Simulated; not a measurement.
One change: `NC(N)O` becomes `NC(N)(O)[SiH3]`.

PBE0-D4/def2-TZVP geometries, multiplicity 1. Each molecule was computed in one conformer, which needn't be the lowest.

```tsv
property	`NC(N)O`
HOMO energy (ωB97M-V/def2-TZVPP) / eV	-9.56
size of the dipole moment (ωB97M-V/def2-TZVPP) / D	2.12
HOMO energy (B3LYP/def2-TZVPP) / eV	-6.90
size of the dipole moment (PBE/def2-TZVPP) / D	1.97
LUMO energy (B3LYP/def2-TZVPP) / eV	0.41
size of the dipole moment (B3LYP/def2-TZVPP) / D	2.09
```

Question: What does the change do to each property? (Estimate.)

Answer: the program gave:
```json
{"property": "HOMO energy (ωB97M-V/def2-TZVPP) / eV", "`NC(N)(O)[SiH3]`": "-9.08", "shift": "0.48"}
{"property": "size of the dipole moment (ωB97M-V/def2-TZVPP) / D", "`NC(N)(O)[SiH3]`": "1.34", "shift": "-0.78"}
{"property": "HOMO energy (B3LYP/def2-TZVPP) / eV", "`NC(N)(O)[SiH3]`": "-6.60", "shift": "0.30"}
{"property": "size of the dipole moment (PBE/def2-TZVPP) / D", "`NC(N)(O)[SiH3]`": "1.05", "shift": "-0.92"}
{"property": "LUMO energy (B3LYP/def2-TZVPP) / eV", "`NC(N)(O)[SiH3]`": "-0.03", "shift": "-0.44"}
{"property": "size of the dipole moment (B3LYP/def2-TZVPP) / D", "`NC(N)(O)[SiH3]`": "1.26", "shift": "-0.83"}
```

With PBE0 the HOMO rises by 0.33 eV and the LUMO falls by 0.55 eV, so the gap narrows by about 0.88 eV. PBE moves the HOMO by 0.13 eV and ωB97M-V by 0.48 eV. Dipoles are sizes alone; their direction can turn.

B3LYP here is the variant with VWN-RPA as its local correlation; programs differ in this.

Positive LUMOs are unbound, so they and the gaps depend on the basis.

Wall times of runs on species here (10 to 13 atoms): PBE0-D4/def2-TZVPP single point (2 runs), 2.1 to 3.5 s each on 2 to 4 threads; B97M-V/def2-TZVPP single point, 5.5 s on 2 threads; wB97M-V/def2-TZVPP single point (2 runs), 6.5 to 13 s each on 2 to 4 threads; PBE0-D4/def2-TZVP relaxation (2 runs), 18 to 32 s each on 2 to 4 threads; PBE0-D4/def2-TZVP vibrational analysis, 78 s on 2 threads. They ran on AMD EPYC 9B14 or Arm Neoverse V1. The hosts were shared, so the times are rough. The program was a development build.
